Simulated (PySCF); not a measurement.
Identify the compound

Molecular formula: C$_{6}$H$_{6}$F$_{3}$P. Simulated spectra:

¹H NMR (300 MHz, computed): δ 7.32 (m, 1H), 6.31 (m, 1H), 6.27 (m, 1H), 2.75 (m, 3H).

¹³C{¹H} NMR (computed): δ 139.7 (C), 138.2 (CH2), 131.9 (C), 128.5 (CH), 125.1 (C), 16.9 (CH3).

How the numbers were obtained: geometry from GFN2-xTB, PBE0/pcSseg-1 with gauge-including orbitals, in PySCF 2.14.0 with density-fitted response routines (non-relativistic, single conformer, equivalent nuclei averaged, in vacuum).

Shifts are taken against calculated references (same method and geometry level): TMS for ¹H (31.72 ppm), ¹³C (186.93 ppm).

**Question.** Choose the structure that fits.
A. Cp1cccc1C(F)(F)F
B. C=CC1=C(C)P1C(F)(F)F
C. FC(F)(F)C1C=CPC=C1
D. CC1=C(C)P1C(F)=C(F)F
E. C=C/P=C(\C=C)C(F)(F)F

**Answer.** B. 

6 carbon signals for 6 carbons: no two carbons are equivalent. Carbon types of the structure: 3 × C, 1 × CH, 1 × CH2, 1 × CH3, which accounts for all hydrogens. δC 139.7: CF3 carbon; 3 electronegative neighbours deshield it. δC 138.2: terminal =CH2 carbon; the olefinic region. δC 131.9, 125.1: fully substituted alkene carbon; as expected for a trigonal carbon in a double bond. δC 128.5: alkene CH; as expected for a trigonal carbon in a double bond. δC 16.9: allylic methyl carbon; saturated and bonded to C and H only.

The others: Cp1cccc1C(F)(F)F has carbons computed at 156.3, 154.5, 146.0, 142.5, 133.8, 12.7, with a different DEPT pattern; C=C/P=C(\C=C)C(F)(F)F would give 6 signals for carbon-bound and other non-exchanging H, not 4; FC(F)(F)C1C=CPC=C1 would give 4 carbon signals, not 6; CC1=C(C)P1C(F)=C(F)F would give 4 carbon signals, not 6.

Splittings by ¹⁹F and ³¹P in the carbon and heteronuclear signals aren't shown, as no couplings were computed. Shifts are as computed. Against solution values, carbons near 30 ppm lie about +3 ppm off and those near 130 ppm about +5 ppm. Of 1211 compounds with measured shifts, 218 miss one by over three times the rms of a fit or turn the order of signals round; such compounds aren't used in these exercises. Multiplicities follow the n + 1 count of equivalent neighbours, as no J values were calculated; m marks all less simple cases, F and P coupling included.

Time and hardware: 5 timed runs behind this (PBE0/pcSseg-1 NMR shielding; inputs of 16 atoms) needed 33 s to 1.8 min of wall time each (median 36 s), on one thread of Arm Neoverse V2 (where recorded). Some hosts were shared with other jobs.
